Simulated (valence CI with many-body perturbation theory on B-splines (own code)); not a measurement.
Results of a calculation; reference values are marked as such.
# A CI+MBPT run for Rg XL

Method: configuration interaction combined with many-body perturbation theory (CI+MBPT): four valence electrons over a frozen Dirac-Fock core [Xe] 4f14, radial functions for each j: 6 s, 6 p, 5 d, 5 f, 1 g, with the one-electron correlation potential Σ1 (screened to all orders), the two-electron term Σ2, the three-electron term Σ3, Breit, model QED; selected single and double excitations, second order for the rest, scaled by the run's own slope (own B-spline code, finite nucleus).

Command, and the settings that its task file holds:

```sh
python run_cv.py task.json out
```

```
atom Rg  Z=111  mass_number=282  rms_radius_fm=6.0522
core [Xe] 4f14
valence 5d4
avg = 1
basis = S
breit = 1
cap = 10000
capref = 1200
cscale = 1
de = 0.0
dress = 0
eps = 2e-08
extrap = 1
h = 0.27
hh = 1
l2 = 3
lcore = 6
maxit = 60
n2 = 5
natural = 1
nlev = 21
nno = [3, 3, 3, 3, 1]
nroot = 26
nsp = [3, 3, 2, 2, 0]
pt2 = 1
qed = 1
rpa = 1
s1 = 1
s2 = 1
s3 = 1
screen = 1
tol = 0.03
whole = 1
```

It took 46 s on 1 thread of Arm Neoverse V2, with other jobs on the host.

Log. The first blocks belong to the next ion, which gives the ionisation energy. Fields: 2J, parity (1 odd), roots, reference size, generating configurations, candidates as configurations/state functions, variational space P, stored matrix elements, Davidson steps; e2 is the range of second-order energies in hartree. The first line gives the box (bohr), its intervals, the orbitals and the steps of their self-consistent field. Window is the range of levels sought, series limit the energy at which the first omitted orbital would enter, core excitation an estimate of the first excitation out of the core, left out the lowest levels not solved, and shifts from estimates the range by which levels moved from their first estimate, all in cm⁻¹.

```
rmax 4.7 intervals 58 orbitals 40 references ['5d4', '5d3 5f', '5d3 6s', '5d3 6p', '5d2 5f2'] scf 4 t 1.3
2J=3 par=0 roots 2 ref 38 generators 3 cand 792/1911 P 431/1000 nnz 0 it 0
2J=3 par=0 roots 2 ref 38 generators 8 cand 1371/3308 P 659/1587 nnz 0 it 2
   second order: generators 13 cand 1734/4116 e2 -0.00001 -0.00000
reference levels 845, estimated 34, window 914515 1/cm; series limit 3760865, core excitation 1299837
2J=0 par=0 roots 4 ref 28 generators 8 cand 2751/6333 P 1054/1952 nnz 0 it 1
2J=0 par=0 roots 4 ref 28 generators 12 cand 3682/8680 P 1368/2765 nnz 1.1e+06 it 2
   second order: generators 22 cand 4470/10161 e2 -0.00002 -0.00000
2J=2 par=0 roots 4 ref 51 generators 6 cand 2798/17595 P 726/3570 nnz 3e+06 it 1
2J=2 par=0 roots 4 ref 51 generators 11 cand 3587/21535 P 1107/5369 nnz 5.6e+06 it 2
   second order: generators 20 cand 4954/30353 e2 -0.00002 -0.00001
2J=8 par=0 roots 6 ref 91 generators 6 cand 2921/30329 P 510/3621 nnz 3e+06 it 1
2J=8 par=0 roots 6 ref 91 generators 13 cand 3864/39873 P 1158/7694 nnz 1.2e+07 it 2
   second order: generators 22 cand 5002/56394 e2 -0.00004 -0.00001
2J=4 par=0 roots 7 ref 88 generators 8 cand 2956/27017 P 544/3613 nnz 2.9e+06 it 1
2J=4 par=0 roots 7 ref 88 generators 14 cand 4529/40382 P 1257/8308 nnz 1.2e+07 it 2
   second order: generators 26 cand 5570/48430 e2 -0.00003 -0.00001
2J=6 par=0 roots 6 ref 85 generators 6 cand 3319/33114 P 467/3612 nnz 3.1e+06 it 1
2J=6 par=0 roots 6 ref 85 generators 12 cand 4562/47430 P 1105/8169 nnz 1.3e+07 it 2
   second order: generators 22 cand 5025/54476 e2 -0.00003 -0.00002
2J=10 par=0 roots 2 ref 67 generators 2 cand 690/3270 P 550/3566 nnz 3.4e+06 it 1
2J=10 par=0 roots 2 ref 67 generators 6 cand 3007/26140 P 850/5234 nnz 6.5e+06 it 2
   second order: generators 14 cand 4445/46568 e2 -0.00002 -0.00002
2J=12 par=0 roots 2 ref 55 generators 2 cand 437/1651 P 676/3022 nnz 2.4e+06 it 1
2J=12 par=0 roots 2 ref 55 generators 7 cand 3365/27315 P 861/3868 nnz 3.5e+06 it 2
   second order: generators 11 cand 3828/32000 e2 -0.00002 -0.00002
left out: unestimated 1918214, estimated 1232142, shifts from estimates -72 to 12
operators 4.8
```

The Davidson iterations converged. The settings are bad on purpose, so the numbers may not be properties of the ion.

No measured spectrum was set against this ion. As an estimate, large intervals hold to a few tenths of a per cent, small ones and those within an open d or f shell to about a per cent. Only levels of the ground parity were solved; by the run's estimate the other parity begins above the list, which can be wrong where configurations are misplaced. The start configuration was taken from a lighter ion of the sequence.

```
Valence energy                            : -220.1327 hartree
Ionisation energy                         : 1431.2 eV
Reference configurations for the orbitals : 5d4, 5d3 5f, 5d3 6s, 5d3 6p, 5d2 5f2
Radial orbitals                           : 40
Box radius                                : 4.711 bohr
Largest variational space                 : 8308
Lowest levels                             : (5d3/2^4) J=0 0, (5d3/2^3 5d5/2) J=1 280810, (5d3/2^3 5d5/2) J=4 314910, (5d3/2^3 5d5/2) J=2 322100, (5d3/2^3 5d5/2) J=3 329680, (5d3/2^2 5d5/2^2) J=2 [a] 583810, (5d3/2^2 5d5/2^2) J=0 [a] 585330, (5d3/2^2 5d5/2^2) J=4 [a] 595350, (5d3/2^2 5d5/2^2) J=3 [a] 597950, (5d3/2^2 5d5/2^2) J=5 610150, (5d3/2^2 5d5/2^2) J=6 620480, (5d3/2^2 5d5/2^2) J=1 621080, (5d3/2^2 5d5/2^2) J=3 [b] 628150, (5d3/2^2 5d5/2^2) J=4 [b] 633250 cm⁻¹
```

Levels are named by their leading jj configuration (3d3/2^4 stands for four electrons in 3d with j = 3/2), which in mixed levels can hold well under half, so a name can repeat and another be missing. Letters in brackets count levels of one name in rising energy.
